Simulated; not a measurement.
A set of 12 reactions (group exchange), with CCSD(T)/CBS values in kJ/mol:

```json
{"reaction": "`[GeH3][SiH]1BO1` + `CC=[Se]` → `C[C]([GeH3])=[Se]` + `B1O[SiH2]1`", "ΔE": "30.6"}
{"reaction": "`OCB(F)[SiH2]Cl` + `O[SiH2]F` → `O[SiH](F)[SiH2]Cl` + `OCBF`", "ΔE": "-13.2"}
{"reaction": "`C[CH2][Mg][CH2]C` + `[SH][SbH2]` → `C[CH2][SbH][SH]` + `C[CH2][MgH]`", "ΔE": "-14.9"}
{"reaction": "`[SiH3]CC(Cl)Cl` + `FBF` → `FB(F)C[SiH3]` + `ClCCl`", "ΔE": "-49.2"}
{"reaction": "`C#[C][Al]([CH3])[NH]C` + SiH₄ → `C[NH][Al]([CH3])[SiH3]` + `C#C`", "ΔE": "60.7"}
{"reaction": "`CC(=N)C[SeH]` + `CBC` → `CBC[SeH]` + `CC(C)=N`", "ΔE": "-23.9"}
{"reaction": "`BC(O)[SiH3]` + `BNC` → `CNB[SiH3]` + `BCO`", "ΔE": "11.7"}
{"reaction": "`[CH3][Al]([NH2])[Br]` + SiH₄ → `[CH3][Al]([SiH3])[Br]` + NH₃", "ΔE": "90.7"}
{"reaction": "`B[SiH2][GeH3]` + `[F][GaH2]` → `[BH2][GaH][F]` + `[SiH3][GeH3]`", "ΔE": "-3.1"}
{"reaction": "`C=C[Se][Si](F)(F)F` + `[CH3][SnH]([CH3])[CH3]` → `C=C[Se][Sn]([CH3])([CH3])[CH3]` + `F[SiH](F)F`", "ΔE": "-47.0"}
{"reaction": "`C[SiH](S)CF` + `OC(F)(F)N[SiH3]` → `FC[SiH]([SiH3])S` + `CNC(O)(F)F`", "ΔE": "124.7"}
{"reaction": "`C[Si](C)(C)C[Si](C)(F)F` + `[F][GaH][Cl]` → `C[Si](C)(C)[CH2][Ga]([F])[Cl]` + `C[SiH](F)F`", "ΔE": "-1.5"}
```

Calculated with an electronic-structure code (gas phase, PBE0-D4/def2-TZVP geometries, no zero-point term in ΔE). CCSD(T)/CBS is the MP2 limit (def2-TZVPP, def2-QZVPP) plus CCSD(T) − MP2 in def2-TZVPP, frozen cores. This one scheme is used for every species. Functionals use def2-TZVPP. B3LYP here is the variant with VWN-RPA as its local correlation; programs differ in this. Elements past krypton have def2 core potentials. For Br, Ga, Ge, Mg, Sb, Se, Sn outer-core shells are correlated without core-valence functions, which leaves a few kJ/mol of doubt a bond. Scalar relativity is left out up to krypton. One conformer a species, not always the lowest. Close contacts that the SMILES don't draw, and that count in the energies: Se···B 2.35 Å in `CBC[SeH]`; O···B 1.68 Å in `BCO`.

Question: Give the mean, mean absolute and largest difference (level minus CCSD(T)/CBS, kJ/mol) for: PBE-D4, B3LYP-D4, ωB97M-V, B2PLYP, PBE, B3LYP, HF/def2-TZVPP, MP2/def2-TZVPP, SCS-MP2/def2-TZVPP, CCSD(T)/def2-TZVPP, MP2/def2-QZVPP, SCS-MP2/def2-QZVPP, HF/CBS(def2), MP2/CBS(def2). (An estimate is asked.)

Answer: the program gave:
| level | mean | mean absolute | largest |
| --- | --- | --- | --- |
| PBE-D4 | -2.6 | 9.4 | -18.9 |
| B3LYP-D4 | 2.3 | 3.8 | 7.5 |
| ωB97M-V | 4.1 | 4.9 | 13.2 |
| B2PLYP | 2.5 | 3.4 | 6.8 |
| PBE | -2.4 | 10.5 | -18.7 |
| B3LYP | 2.6 | 5.2 | -11.8 |
| HF/def2-TZVPP | 6.1 | 9.3 | 19.7 |
| MP2/def2-TZVPP | 1.3 | 5.4 | 10.0 |
| SCS-MP2/def2-TZVPP | 2.0 | 4.4 | 11.6 |
| CCSD(T)/def2-TZVPP | 0.5 | 2.4 | 5.8 |
| MP2/def2-QZVPP | 1.2 | 5.4 | 11.7 |
| SCS-MP2/def2-QZVPP | 1.9 | 4.6 | 11.2 |
| HF/CBS(def2) | 6.5 | 9.6 | 19.7 |
| MP2/CBS(def2) | 0.8 | 5.3 | 12.1 |

The largest T1 diagnostic in the set is 0.017, for `B1O[SiH2]1` (customary mark 0.02).

CCSD(T)/CBS is a level of theory with its own doubt, and the functionals carry their triple-zeta basis error, so these figures describe this set and don't rank the functionals.

Wall times of runs on species here (4 to 23 atoms): PBE-D4/def2-TZVPP single point (47 runs), 0.4 to 19 s each on 2 to 6 threads, plus one NVIDIA H100 GPU for 5 of the runs; B3LYP-D4/def2-TZVPP single point (47 runs), 0.45 to 31 s each on 2 to 6 threads, plus one NVIDIA H100 GPU for 5 of the runs; wB97M-V/def2-TZVPP single point (47 runs), 1.1 to 23 s each on 2 to 6 threads, plus one NVIDIA H100 GPU for 5 of the runs; CCSD(T)/def2-QZVPP single point (8 runs), 6.5 to 46 s each on 2 to 4 threads, plus one NVIDIA H100 GPU for 3 of the runs; PBE0-D4/def2-TZVP relaxation (47 runs), 2 s to 4.2 min each on 2 to 6 threads, plus one NVIDIA H100 GPU for 6 of the runs; PBE0-D4/def2-TZVP vibrational analysis (35 runs), 6 s to 5 min each on 2 to 4 threads, plus one NVIDIA H100 GPU for 2 of the runs. They ran on various AMD EPYC, Arm Neoverse and Intel Xeon processors (where recorded). Some hosts and some GPUs were shared, and the program was a development build.
